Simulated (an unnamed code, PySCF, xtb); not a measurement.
Gas-phase reaction R1 → P1 + P2, each structure at its B3LYP-D3(BJ)/def2-TZVP stationary point, reached from a drawn start (curvature not checked).
R1: H2O3S (SMILES O=S(O)O), charge 0, multiplicity 1.
P1: H2O (SMILES O), charge 0, multiplicity 1.
P2: SO2 (SMILES O=S=O), charge 0, multiplicity 1.

| level | reaction energy (kcal/mol) |
|---|---|
| GFN2-xTB | 25.11 |
| HF/aug-cc-pV(D+d)Z | 1.69 |
| HF/aug-cc-pV(T+d)Z | 1.90 |
| HF/aug-cc-pV(Q+d)Z | 1.76 |
| SVWN5/def2-TZVPPD | 10.44 |
| PBE/def2-TZVPPD | -1.17 |
| PBE-D3(BJ)/def2-TZVPPD | 0.03 |
| PBE-D4/def2-TZVPPD | 0.07 |
| BLYP/def2-TZVPPD | -7.32 |
| BLYP-D3(BJ)/def2-TZVPPD | -4.76 |
| BLYP-D4/def2-TZVPPD | -4.48 |
| revPBE-D3(BJ)/def2-TZVPPD | -2.91 |
| r2SCAN/def2-TZVPPD | 1.30 |
| r2SCAN-D3(BJ)/def2-TZVPPD | 1.61 |
| r2SCAN-D4/def2-TZVPPD | 1.59 |
| B3LYP/def2-TZVPPD | -3.05 |
| B3LYP-D3(BJ)/def2-TZVPPD | -0.96 |
| PBE0/def2-TZVPPD | 2.28 |
| PBE0-D3(BJ)/def2-TZVPPD | 3.29 |
| PBE0-D4/def2-TZVPPD | 3.30 |
| BHLYP/def2-TZVPPD | 1.89 |
| BHLYP-D3(BJ)/def2-TZVPPD | 3.49 |
| BHLYP-D4/def2-TZVPPD | 3.27 |
| M06-2X/def2-TZVPPD | 3.73 |
| CAM-B3LYP/def2-TZVPPD | 0.61 |
| CAM-B3LYP-D3(BJ)/def2-TZVPPD | 1.48 |
| wB97X-V/def2-TZVPPD | 2.27 |
| wB97M-V/def2-TZVPPD | 1.19 |
| B2PLYP/def2-TZVPPD | -4.57 |
| MP2/aug-cc-pV(D+d)Z | -7.72 |
| MP2/aug-cc-pV(T+d)Z | -5.32 |
| MP2/aug-cc-pV(Q+d)Z | -5.06 |
| MP2/CBS(aug-cc-pV(T+d)Z, aug-cc-pV(Q+d)Z) | -4.77 |
| SCS-MP2/aug-cc-pV(D+d)Z | -8.00 |
| SCS-MP2/aug-cc-pV(T+d)Z | -5.89 |
| SCS-MP2/aug-cc-pV(Q+d)Z | -5.66 |
| CCSD/aug-cc-pV(T+d)Z | -0.87 |
| CCSD(T)/aug-cc-pV(D+d)Z | -4.23 |
| CCSD(T)/aug-cc-pV(T+d)Z | -2.28 |
| MP2/CBS(aug-cc-pV(T+d)Z, aug-cc-pV(Q+d)Z) + ΔCCSD(T)/aug-cc-pV(T+d)Z | -1.74 |

P less R. No zero-point or thermal terms. One arrangement of each flexible species, with no search for the lowest.

Cores are frozen in the correlated methods. CBS(a, b) extrapolates the correlation energy as X⁻³ and adds the Hartree–Fock energy of set b.

Run with the unnamed code (Gaussian basis) for Hartree–Fock, density functionals and correlated methods; PySCF for M06-2X and the D3/D4 terms; xtb for the GFN methods. Each number belongs to the level named beside it.

The unnamed code is a program for electronic structure.
